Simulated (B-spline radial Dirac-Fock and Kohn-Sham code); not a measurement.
Th⁺: non-radiative channels of the 1s vacancy

System: Th⁺ in the configuration [Rn] 6d1 7s2, inside a Watson sphere of charge -1 and radius 2.4 Å (a model of the Madelung potential; inside it an electron's potential energy is raised by 6.0 eV).

The run's input, task.json:

```json
{"items": [{
  "Z": 90,
  "q": 1,
  "cfg": [[1, 0, 2], [2, 0, 2], [2, 1, 6], [3, 0, 2], [3, 1, 6], [3, 2, 10], [4, 0, 2], [4, 1, 6], [4, 2, 10], [4, 3, 14], [5, 0, 2], [5, 1, 6], [5, 2, 10], [6, 0, 2], [6, 1, 6], [6, 2, 1], [7, 0, 2]],
  "A": 232,
  "rrms": 5.7848,
  "watson": [-1, 2.4],
  "do": ["binding", "quiet", "decay"],
  "holes": ["K", "L1", "L2", "L3", "M1", "M2", "M3", "M4", "M5", "N1", "N2", "N3", "N4", "N5", "N6", "N7"]
}]}
```

Launch: `python xray_run.py task.json out`

Model: independent-particle radiative and Coulomb Auger rates from relativistic LDA hole-state orbitals, with Dirac-Fock energies. Program: a B-spline atomic structure program. Kinetic energies are configuration averages from the vacuum level; the two-hole energies are estimated from single-hole states. The rates lack the Breit term, which in heavy atoms raises K-L1L1 and K-L1L2.

```
transition  kinetic energy (eV)  width (meV)  share (%)
    K-L1L1              68373.9          191        9.6
    K-L1L2              69164.0          299       15.0
    K-L2L2              69852.7         21.2        1.1
    K-L1L3              72591.0          175        8.8
    K-L2L3              73313.7          387       19.5
    K-L3L3              76734.6          128        6.4
    K-L1M1              83846.8         78.0        3.9
    K-L1M2              84183.1         69.5        3.5
    K-L2M1              84620.2         49.1        2.5
    K-L1M3              84983.5         42.7        2.2
    K-L2M3              85761.5         79.6        4.0
    K-L1N1              87764.9         20.5        1.0
    K-L1N2              87920.6         18.2        0.9
    K-L3M1              88017.9         27.8        1.4
    K-L1N3              88130.2         11.2        0.6
    K-L3M2              88359.0         69.1        3.5
    K-L2N1              88547.5         12.2        0.6
    K-L2N3              88913.8         20.0        1.0
    K-L3M3              89163.4         53.1        2.7
    K-L3M4              89703.7         13.0        0.7
    K-L3N2              92097.8         17.1        0.9
    K-L3N3              92308.3         13.4        0.7
    K-M1M2              99522.7         11.6        0.6
    K-M2M3             100654.2         14.5        0.7
```

The listed channels hold 92 % of the non-radiative rate. Summed by principal shells, of 1.98 eV in all: KLL 60.5 %, KLM 26.2 %, KLN 6.7 %, KMM 2.7 %, KLO 1.6 %, KMN 1.4 %.

Values without a named source are computed, but for edge energies of neutral atoms, which are taken from tables.
